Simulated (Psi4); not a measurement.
Here is a job for Psi4.
```
memory 2 GB

molecule {
1 1
  Ge   -0.00000000   -0.00000000   -1.52512381
  I     0.00000000    0.00000000    0.92082947
}

set basis def2-sv(p)

energy('b3lyp')
print_variables()
```

**Question.** What is the computed number of basis functions (B3LYP/def2-SV(P) in Psi4)?

**Answer.** 58

**Question.** Predict the total energy from B3LYP/def2-SV(P).

**Answer.** -2374.322250 Ha
